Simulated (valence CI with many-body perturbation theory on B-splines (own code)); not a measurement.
The numbers below are computed, except where a source is named.
Es93+: input, log and results

Method: valence CI with perturbative core correlation (CI+MBPT): four valence electrons over a frozen Dirac-Fock core [He], radial functions for each j: 6 s, 6 p, 5 d, 3 f, 1 g, with the one-electron correlation potential Σ1 (screened to all orders), the two-electron term Σ2, the three-electron term Σ3, Breit, model QED; selected single and double excitations, second order for the rest, scaled by the run's own slope (own B-spline code, finite nucleus).

Command, and the settings that its task file holds:

```sh
python run_cv.py task.json out
```

```
atom Es  Z=99  mass_number=252  rms_radius_fm=5.8505
core [He]
valence 2s2 2p2
avg = 1
basis = S
breit = 1
cap = 10000
capref = 1200
cscale = 1
de = 0.0
dress = 0
eps = 2e-08
extrap = 1
h = 0.27
hh = 0
l2 = 3
lcore = 6
maxit = 60
n2 = 5
natural = 1
nlev = 21
nno = [3, 3, 3, 2, 1]
nroot = 26
nsp = [3, 3, 2, 1, 0]
pt2 = 1
qed = 1
rmax = 0.92
rpa = 1
s1 = 1
s2 = 1
s3 = 1
screen = 1
tol = 2e-05
whole = 1
```

It took 2.7 s on 1 thread of AMD EPYC 9R45 96-Core Processor (Zen 5), on a shared host.

Log. The first blocks belong to the next ion, which gives the ionisation energy. Fields: 2J, parity (1 odd), roots, reference size, generating configurations, candidates as configurations/state functions, variational space P, stored matrix elements, Davidson steps; e2 is the range of second-order energies in hartree. The first line gives the box (bohr), its intervals, the orbitals and the steps of their self-consistent field. Window is the range of levels sought, series limit the energy at which the first omitted orbital would enter, core excitation an estimate of the first excitation out of the core, left out the lowest levels not solved, and shifts from estimates the range by which levels moved from their first estimate, all in cm⁻¹.

```
rmax 0.9 intervals 52 orbitals 36 references ['2s2 2p2', '2s 2p3', '2p4'] scf 2 t 0.2
2J=1 par=1 roots 2 ref 40 generators 2 cand 653/925 P 543/810 nnz 0 it 0
2J=1 par=1 roots 2 ref 40 generators 2 cand 142/155 P 564/839 nnz 0 it 0
   second order: generators 2 cand 121/126 e2 -0.00000 -0.00000
reference levels 448, estimated 160, window 174334701 1/cm; series limit 258365739, core excitation 921205199
2J=0 par=0 roots 6 ref 28 generators 6 cand 745/986 P 2236/3244 nnz 7.7e+05 it 4
2J=0 par=0 roots 6 ref 28 generators 7 cand 431/589 P 2284/3316 nnz 8.1e+05 it 4
   second order: generators 11 cand 1429/2146 e2 -0.00001 -0.00000
2J=2 par=0 roots 5 ref 58 generators 5 cand 2213/6301 P 1267/3575 nnz 1.2e+06 it 4
2J=2 par=0 roots 5 ref 58 generators 6 cand 2123/6245 P 2287/6948 nnz 4.2e+06 it 5
   second order: generators 9 cand 1975/6734 e2 -0.00001 -0.00000
2J=4 par=0 roots 5 ref 64 generators 5 cand 1634/6202 P 1173/3587 nnz 1.4e+06 it 4
2J=4 par=0 roots 5 ref 64 generators 6 cand 1825/7810 P 2048/7000 nnz 5e+06 it 5
   second order: generators 8 cand 1886/9034 e2 -0.00002 -0.00000
2J=4 par=1 roots 5 ref 67 generators 4 cand 1636/6111 P 1115/3584 nnz 1.4e+06 it 4
2J=4 par=1 roots 5 ref 67 generators 4 cand 1371/5088 P 1937/6857 nnz 4.9e+06 it 5
   second order: generators 7 cand 1942/8659 e2 -0.00001 -0.00000
2J=2 par=1 roots 7 ref 62 generators 7 cand 2594/7827 P 1333/3581 nnz 1.2e+06 it 4
2J=2 par=1 roots 7 ref 62 generators 8 cand 2503/7764 P 2457/7292 nnz 4.5e+06 it 5
   second order: generators 11 cand 2076/7859 e2 -0.00001 -0.00000
2J=6 par=1 roots 2 ref 47 generators 2 cand 1439/6477 P 1113/3564 nnz 1.3e+06 it 4
2J=6 par=1 roots 2 ref 47 generators 2 cand 1199/5460 P 1792/6564 nnz 4.5e+06 it 5
   second order: generators 3 cand 777/5223 e2 -0.00001 -0.00000
2J=0 par=1 roots 4 ref 24 generators 4 cand 973/1322 P 2248/3396 nnz 8.6e+05 it 4
2J=0 par=1 roots 4 ref 24 generators 6 cand 948/1357 P 2323/3502 nnz 9.1e+05 it 4
   second order: generators 10 cand 1645/2598 e2 -0.00000 -0.00000
left out: unestimated 270965647, estimated 192153940, shifts from estimates 0 to 137
operators 0.1
```

The Davidson iterations converged.

The last digits are not significant, and no measured levels were compared; by estimate large intervals hold to a few tenths of a per cent, small ones and those within an open d or f shell to about a per cent.

```yaml
Valence_energy: -5656.806 hartree
Ionisation_energy: "37441 eV (NIST: 37400 ± 400 eV (theoretical))"
Reference_configurations_for_the_orbitals: 2s2 2p2, 2s 2p3, 2p4
Radial_orbitals: 36
Box_radius: 0.92 bohr
Largest_variational_space: 7292
Lowest_levels: (2s^2 2p1/2^2) J=0 0.00, (2s^2 2p1/2 2p3/2) J=1 424.25, (2s^2 2p1/2 2p3/2) J=2 425.32, (2s 2p1/2^2 2p3/2) J=2 461.04, (2s 2p1/2^2 2p3/2) J=1 470.92, (2s^2 2p3/2^2) J=2 854.56, (2s^2 2p3/2^2) J=0 861.78, (2s 2p1/2 2p3/2^2) J=2 [a] 882.96, (2s 2p1/2 2p3/2^2) J=3 886.23, (2s 2p1/2 2p3/2^2) J=0 894.78, (2s 2p1/2 2p3/2^2) J=1 [a] 897.20, (2s 2p1/2 2p3/2^2) J=2 [b] 897.36, (2s 2p1/2 2p3/2^2) J=1 [b] 897.93, (2p1/2^2 2p3/2^2) J=2 936.26 Ry
```

Levels are named by their leading jj configuration (3d3/2^4 stands for four electrons in 3d with j = 3/2), which in mixed levels can hold well under half, so a name can repeat and another be missing. Letters in brackets count levels of one name in rising energy.
